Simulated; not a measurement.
```yaml
crystal:
  periodic: [false, false, false]
  atoms:
    - {symbol: N, position_ang: [2.713404, -0.212320, 1.385674]}
    - {symbol: C, position_ang: [1.692711, -0.134420, 0.861743]}
    - {symbol: Ge, position_ang: [0.009957, -0.005271, -0.001827]}
    - {symbol: C, position_ang: [-0.987063, -1.585923, 0.316892]}
    - {symbol: N, position_ang: [-1.592429, -2.544408, 0.509828]}
    - {symbol: C, position_ang: [-0.937709, 1.488012, 0.680905]}
    - {symbol: N, position_ang: [-1.512645, 2.393857, 1.094766]}
    - {symbol: C, position_ang: [0.271782, 0.211368, -1.866929]}
    - {symbol: N, position_ang: [0.430593, 0.342807, -2.998251]}
basis:
  gaussian: {orbitals: pcseg-2, final_grid: {core_spheres: 20, valence_spheres: 16, degree: 47}}
magnetization: {spin_polarized: true, initial_magnetization: 1}
hamiltonian: {xc: {name: wB97X-V}}
output: {forces: true}
```

```sh
$ dft run in.yaml --threads 2 --pin off --events-out ev --progress --plain --max-ram 22528MiB --backend cuda --devices 0, --max-vram 18GiB
```

How does the program answer? (An estimate is asked.)

The calculation gave: The input was rejected before any iteration.
```
Error: a molecule whose nuclei and cores have a total charge of 84 cannot have a net charge of 0 together with 1 unpaired electrons
```
